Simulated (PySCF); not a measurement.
Positional isomers: benzothiophene methyl+silyl. Isolated molecules, 0 K electronic values unless said otherwise. Strings in code marks are SMILES.

The HOMO from two functionals at the same geometries (B3LYP-D3(BJ)/def2-SVP), both in PySCF: PBE-D3(BJ)/def2-TZVP and M06-2X/def2-TZVP. 

| species | PBE-D3(BJ)/def2-TZVP (eV) | M06-2X/def2-TZVP (eV) |
|---|---|---|
| `Cc1c([SiH3])ccc2sccc12` | -5.41 | -7.29 |
| `c1c2c(sc1)cc([SiH3])cc2C` | -5.46 | -7.34 |
| `Cc1cc2cc([SiH3])ccc2s1` | -5.46 | -7.37 |
| `c1(cccc2c1sc(c2)C)[SiH3]` | -5.45 | -7.36 |
| `c1(c(C)cc2c(c1)ccs2)[SiH3]` | -5.45 | -7.35 |
| `c1(c2sccc2c(cc1)[SiH3])C` | -5.49 | -7.38 |

Over these rows, drawn at random from the members with no instability flagged (it was tested for open shells, ions and some series alone), PBE minus M06-2X: mean +1.90 eV, from +1.88 eV to +1.91 eV.
